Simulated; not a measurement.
Consider the substitution at a C–C bond: `C[CH](C)[GeH]` + `C[NH][Hf]([Cl])([O]C)[N](C)C` → `C[O][Hf]([Cl])([N](C)C)[N](C)C` + `C[CH2][GeH]`.

Gas-phase electronic energies from the program, PBE0-D4/def2-TZVP geometries. CCSD(T)/CBS is the MP2 limit (def2-TZVPP, def2-QZVPP) plus CCSD(T) − MP2 in def2-TZVPP, frozen cores. DFT in def2-TZVPP. Elements past krypton have def2 core potentials. For Ge, Hf outer-core shells are correlated without core-valence functions, which leaves a few kJ/mol of doubt a bond. Scalar relativity is left out up to krypton. One conformer a species, not always the lowest.

| level | ΔE (kcal/mol) |
| --- | --- |
| BHLYP-D4 | 4.6 |
| MP2/def2-TZVPP | 4.7 |

Question: What does CCSD(T)/CBS give? (Estimate.)

Answer: Computed: +5.5 kcal/mol. The listed levels differ from it by -0.9, -0.8 kcal/mol.

Largest T1 diagnostic among the species: 0.014.

Leaving LDA and LC-ωPBE aside and taking each functional with its dispersion term where it has one, the values, not all of them listed here, spread over 0.9 kcal/mol, from BLYP-D4 to PBE-QIDH. At CCSD(T), def2-SVP lies −2.5 kcal/mol from the extrapolated value and def2-TZVPP −1.0 kcal/mol.

CCSD(T)/CBS has its own doubt, a few kJ/mol and more with outer-core shells, so smaller differences from it don't rank the levels.

Wall times of runs on species here: CCSD(T)/def2-TZVPP single point (4 runs), 14 s to 3.8 min each. They ran on 4 threads of AMD EPYC 9R45 or Arm Neoverse V2 (where recorded), plus one NVIDIA H100 GPU for 2 of the runs. Some shared hosts and GPUs; development build.
